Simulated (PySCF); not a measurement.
## HAt at PBE0

Level: PBE0. basis H cc-pVTZ, At cc-pVTZ-PP with ECP60; scalar-relativistic core potentials; PySCF 2.14.

| Property | Result |
| --- | --- |
| state | ¹Σ⁺ (singlet), closed shell |
| bond length | 1.703 Å |
| harmonic wavenumber | 2180 cm⁻¹ |
| force constant | 2.81 mdyn/Å |
| rotational constant Be | 5.796 cm⁻¹ |
| anharmonicity ωexe | 30.7 cm⁻¹ |
| vibration–rotation constant αe | 0.132 cm⁻¹ |
| well depth De to H + At | 3.05 eV |
| dissociation energy D0 | 2.91 eV |
| HOMO–LUMO gap | 6.51 eV |
| bond order (Mayer) | 1.03 |
| dipole moment (positive dipole means H(−)At(+)) | -0.13 D |

These are scalar-relativistic numbers at best; spin–orbit coupling would shift them, the dissociation energy most.
